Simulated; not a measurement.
Reaction (adduct formation): `CB(Cl)Cl` + NH₃ → `C[B-]([NH3+])(Cl)Cl`

Gas-phase electronic energies from the program, PBE0-D4/def2-TZVP geometries. CCSD(T)/CBS is the MP2 limit (def2-TZVPP, def2-QZVPP) plus CCSD(T) − MP2 in def2-TZVPP, frozen cores. This one scheme is used for every species. DFT in def2-TZVPP. B3LYP here is the variant with VWN-RPA as its local correlation; programs differ in this. Each species was taken in one conformer, which may not be the lowest.

**Question.** Is it downhill or uphill in electronic energy at CCSD(T)/CBS, and by how much? (An estimate is asked.)

**Answer.** The calculation gave: Downhill: ΔE = -103.2 kJ/mol.

**Question.** What do these levels give: BLYP-D4, PBE0-D4, B3LYP-D4, r2SCANh-D4, BHLYP-D4, BLYP, r2SCAN, PBE0, LC-ωPBE, MP2/def2-SVP, SCS-MP2/def2-TZVPP, HF/CBS(def2)? (Estimate.)

**Answer.** The calculation gave: BLYP-D4 -85.7, PBE0-D4 -108.0, B3LYP-D4 -92.9, r2SCANh-D4 -104.1, BHLYP-D4 -99.7, BLYP -62.0, r2SCAN -98.9, PBE0 -98.8, LC-ωPBE -102.5, MP2/def2-SVP -117.7, SCS-MP2/def2-TZVPP -98.7, HF/CBS(def2) -66.8 kJ/mol.

**Question.** What do rigid-rotor, harmonic-oscillator terms from PBE0-D4/def2-TZVP frequencies (298.15 K, 1 bar) make of the CCSD(T)/CBS value? (An estimate is asked.)

**Answer.** Computed: ΔZPE = +18.5 kJ/mol, ΔH = -90.3 kJ/mol, ΔS = -169 J/(mol·K), ΔG = -39.9 kJ/mol. Modes under 50 cm⁻¹ make the entropy rough.

Largest T1 diagnostic among the species: 0.011.

From PBE to PBE0 (25 % exact exchange), in def2-TZVPP and without D4, ΔE moves by −9.0 kJ/mol. In def2-TZVPP, CCSD(T) changes the Hartree–Fock value by −32.4 kJ/mol (the triples alone add −3.5 kJ/mol) and MP2 changes it by −39.7 kJ/mol.

Wall times of runs on species here (4 to 11 atoms): CCSD(T)/def2-SVP single point (3 runs), 0.51 to 3.8 s each on 2 to 4 threads; BHLYP-D4/def2-TZVPP single point (3 runs), 0.97 to 2.8 s each on 2 to 4 threads; CCSD(T)/def2-QZVPP single point, 10 s on 2 threads; PBE0-D4/def2-TZVP vibrational analysis (3 runs), 7.5 s to 2.2 min each on 2 to 4 threads. They ran on various AMD EPYC and Arm Neoverse processors. The hosts were shared, and the program was a development build.
